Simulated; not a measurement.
Results at the PBE0-D4/def2-TZVP geometry: size of the dipole moment (B3LYP/def2-TZVPP) 1.89 D; HOMO–LUMO gap (PBE0/def2-TZVPP) 7.65 eV; HOMO energy (ωB97M-V/def2-TZVPP) -10.10 eV.

Each molecule was computed in one conformer, which needn't be the lowest.

Q: Which molecule gave them?
A. `C=CC1(C)CO1`
B. `C=C(C)C(C)=O`
C. `CC1C=COC1`
D. `OC1=N[SiH2]N1`

A: A. The others give `C=C(C)C(C)=O`: 2.81, 5.76, -9.73; `CC1C=COC1`: 1.16, 6.91, -8.41; `OC1=N[SiH2]N1`: 1.73, 7.07, -9.39.

B3LYP here is the variant with VWN-RPA as its local correlation; programs differ in this.

Wall-clock time of a run on species here: PBE0-D4/def2-TZVP vibrational analysis, 2.9 min. It ran on 2 threads of Arm Neoverse V1. Shared host; development build.
